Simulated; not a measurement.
Results of a calculation; reference values are marked as such.
Fm, 100 electrons, occupied as [Rn] 5f12 7s2. Code: a radial shooting solver on a logarithmic mesh with Libxc functionals. Model: scalar-relativistic Kohn-Sham, PBEsol, spin-polarised, spherical densities, point nucleus; open shells are filled with parallel spins first (spin-orbit coupling, left out, can overturn this in heavy ions); hard spherical wall at 2.5 bohr.

Radial electron density D(r) = 4 pi r^2 rho(r):

r (bohr),D(r) (e/bohr),spin D(r)
0.0008659,29.92,-0.0000338
0.001128,40.63,-0.0000453
0.00148,54.75,-0.0000598
0.001943,72.11,-0.0000768
0.00255,92.18,-0.0000951
0.00332,112.7,-0.000112
0.004358,132.1,-0.000126
0.00572,145.4,-0.000137
0.007509,148.9,-0.000154
0.009856,141.9,-0.000202
0.01283,131.5,-0.000326
0.01684,130.6,-0.000584
0.02211,151.2,-0.000961
0.02902,185.5,-0.00128
0.03779,201.8,-0.00107
0.0496,181.8,0.00131
0.06511,159.7,0.0133
0.08546,180.1,0.0597
0.1122,195.7,0.186
0.1461,153.2,0.399
0.1917,127.6,0.574
0.2517,147.4,0.440
0.3303,112.7,0.0606
0.4301,61.54,0.130
0.5646,51.99,1.08
0.741,44.13,2.06
0.9727,29.59,2.06
1.277,18.82,1.34
1.662,11.78,0.594
2.182,2.928,0.0794

D(r) has 4 maxima, at r = 0.00710, 0.0372, 0.106, 0.256 bohr, and minima at 0.0151, 0.0662, 0.184 bohr, inside which lie 1.82, 10.74, 30.27 electrons.

The run behind this needed 0.34 s (wall time) on one thread of AMD EPYC 7R43. The host was shared, so the time is rough.
